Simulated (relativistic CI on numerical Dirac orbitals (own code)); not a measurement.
Level scheme of Hs³⁸⁺

Calculated at this level of theory: Dirac-Coulomb-Breit CI, KLI orbitals optimised for each configuration, QED by a radiative potential, unscaled Slater integrals (own radial code, finite nucleus).

CI space (outside the closed core [Kr] 4d10 4f14): 5s²5p⁶5d², 5s²5p⁶5d5f, 5s²5p⁵5d³, 5s²5p⁶5d5g, 5s²5p⁶5d6s, 5s²5p⁵5d²5f, 5s5p⁶5d³, 5s²5p⁶5f6s, 5s²5p⁶5d6p, 5s²5p⁵5d²5g, 5s5p⁶5d²5f, 5s²5p⁶5f², 5s²5p⁵5f³, 5s²5p⁶6s², 5s²5p⁵5f6s². Double excitations out of closed p, d and f shells are left out; levels of such configurations are missing from the list, as are those of other unlisted configurations, and high levels can miss mixing partners. These lack a partner that the ground configuration has and come out too high: 5s²5p⁵5d²5g, 5s5p⁶5d²5f.

The lowest level is 5s²5p⁶5d² ³F2, with 71 % of that term; Hund's rules for 5s²5p⁶5d² give ³F with J = 2, in agreement.

```csv
No.,Configuration,Term,J,E (cm⁻¹),%,Next component (%),Landé g
1,5s²5p⁶5d²,³F,2,0,71,24 ¹D,0.775
2,5s²5p⁶5d²,³P,0,57779,67,32 ¹S,
3,5s²5p⁶5d²,³F,3,255017,99,,1.080
4,5s²5p⁶5d²,³P,2,280094,50,28 ¹D,1.172
5,5s²5p⁶5d²,³P,1,289157,99,,1.497
6,5s²5p⁶5d²,¹G,4,290645,73,26 ³F,1.062
7,5s²5p⁶5d²,³F,4,530615,73,26 ¹G,1.180
8,5s²5p⁶5d²,¹D,2,550794,47,46 ³P,1.207
9,5s²5p⁶5d²,¹S,0,613918,68,32 ³P,
10,5p⁵5d³(2D),³D°,2,1237260,28,19 ⁵F°,1.100
11,5p⁵5d³(4F),⁵D°,1,1253183,27,22 ³P°,1.023
12,5p⁵5d³(4F),⁵D°,0,1259782,47,46 ³P°,
13,5p⁵5d³(2D),³F°,3,1270843,25,17 ³G°,1.068
14,5p⁵5d³(4F),⁵F°,3,1462447,37,24 ⁵D°,1.285
15,5p⁵5d³(4P),⁵S°,2,1478817,28,22 ³P°,1.548
16,5p⁵5d³(4F),⁵G°,4,1481308,30,23 ⁵F°,1.195
17,5p⁵5d³(4F),⁵D°,2,1496281,37,37 ³F°,1.080
18,5p⁵5d³(4F),⁵D°,1,1499589,40,34 ³D°,0.998
19,5p⁵5d³(2F),³G°,5,1506599,33,32 ³H°,1.149
20,5p⁵5d³(4P),³P°,0,1507187,39,39 ⁵D°,
21,5p⁵5d³(4F),³G°,3,1509247,44,24 ³F°,1.023
22,5p⁵5d³(2G),³F°,4,1509842,30,19 ³H°,1.094
23,5p⁵5d³(2G),³H°,6,1511792,43,25 ³I°,1.114
24,5p⁵5d³(4F),³G°,4,1532376,32,23 ³F°,1.100
25,5p⁵5d³(4P),³D°,2,1535788,32,24 ¹D°,1.204
26,5p⁵5d³(2P),³S°,1,1536017,33,26 ³P°,1.624
27,5p⁵5d³(4F),³G°,3,1540446,26,21 ³F°,1.150
28,5p⁵5d³(2G),³G°,5,1561135,31,31 ¹H°,1.075
29,5p⁵5d³(2D),³F°,4,1579849,37,21 ⁵D°,1.202
30,5p⁵5d³(2D),³P°,2,1590579,33,20 ³D°,1.242
31,5p⁵5d³(2H),³G°,3,1598187,51,19 ¹F°,0.867
32,5p⁵5d³(2D),³D°,3,1623073,42,16 ³F°,1.220
33,5p⁵5d³(2G),³F°,2,1631862,42,18 ¹D°,0.835
34,5p⁵5d³(4P),³D°,1,1663907,36,18 ³P°,0.802
35,5p⁵5d³(2F),³D°,1,1682176,40,23 ¹P°,0.869
36,5p⁵5d³(4F),⁵F°,4,1723543,27,26 ⁵D°,1.260
37,5p⁵5d³(2D),³D°,2,1738134,29,22 ³F°,1.277
38,5p⁵5d³(4F),⁵G°,5,1741144,43,23 ⁵F°,1.220
39,5p⁵5d³(4F),⁵G°,6,1755575,50,24 ³I°,1.186
40,5p⁵5d³(4P),⁵D°,3,1766075,21,18 ³G°,1.181
41,5p⁵5d³(2P),³D°,2,1766542,33,11 ³F°,1.285
42,5p⁵5d³(2D),³P°,1,1770380,62,18 ⁵D°,1.480
43,5p⁵5d³(4F),³G°,4,1771562,35,19 ⁵D°,1.161
44,5p⁵5d³(2H),³I°,7,1776248,100,,1.139
45,5p⁵5d³(4F),³G°,5,1777108,37,33 ³H°,1.156
46,5p⁵5d³(2D),³F°,4,1781365,44,23 ³G°,1.150
47,5p⁵5d³(2D),³D°,3,1781950,51,14 ³F°,1.236
48,5p⁵5d³(2F),³G°,5,1796070,57,18 ¹H°,1.133
49,5p⁵5d³(2F),³F°,3,1799912,36,30 ³D°,1.259
50,5s²5p⁶5d5f,³H°,4,1801306,62,16 ¹G°,0.902
51,5p⁵5d³(2F),¹G°,4,1806050,35,20 ³F°,1.125
52,5p⁵5d³(2H),³H°,6,1812171,68,25 ¹I°,1.113
53,5p⁵5d³(4P),³D°,1,1812720,57,15 ¹P°,0.810
54,5p⁵5d³(2D),³P°,0,1816535,79,19 ⁵D°,
55,5p⁵5d³(2F),¹D°,2,1827344,39,39 ³F°,0.975
56,5p⁵5d³(4F),³G°,3,1841014,22,18 ⁵P°,1.178
57,5p⁵5d³(2D),³F°,4,1854367,47,33 ³G°,1.143
58,5p⁵5d³(2D),³P°,2,1858983,24,18 ¹D°,1.301
59,5p⁵5d³(2H),³G°,5,1867452,39,32 ¹H°,1.086
60,5p⁵5d³(2D),³P°,1,1877062,39,32 ³D°,1.132
61,5s²5p⁶5d5f,³F°,2,1879448,32,27 ¹D°,0.887
62,5p⁵5d³(2D),³F°,3,1890397,37,29 ¹F°,1.082
63,5p⁵5d³(2F),³D°,2,1899665,41,17 ¹D°,1.053
64,5p⁵5d³(2G),³F°,3,1905449,31,17 ¹F°,1.051
65,5p⁵5d³(2D),³D°,2,1905632,43,18 ¹D°,1.066
66,5p⁵5d³(2D),³P°,1,1917111,39,31 ³D°,1.075
67,5s²5p⁶5d5f,³H°,4,1919395,23,17 ¹G°,1.015
68,5p⁵5d³(2D),³P°,0,1922809,70,17 5s²5p⁶5d5f ³P°,
69,5p⁵5d³(4F),³D°,2,1951701,38,17 5s²5p⁶5d5f ³F°,1.076
70,5p⁵5d³(4P),³S°,1,1955251,29,19 ³D°,1.422
```

Energies count from the lowest computed level; ° marks odd parity. Percentages are summed over parent terms; the parents shown are those of the largest component, closed shells are left out there.

The mean weight of the leading LS term, summed over parents, in these 70 levels is 44 %, and that of the leading jj configuration (from the same eigenvectors) 92 %, so jj coupling describes them better and the LS labels are nominal.

At this charge energies of transitions that change n are usually good to better than 1 %, and those within a shell (Δn = 0) to a few per cent. Terms inside the open d or f shell come out 10 to 20 % too wide with unscaled integrals.

LS names give the leading component of a level, which can be under half, so a name can repeat, a term be missing and a line seem to break the LS rules.

Run time: the calculation behind this took 2.9 s on one thread of Arm Neoverse N1. The host was shared, so the time is rough.
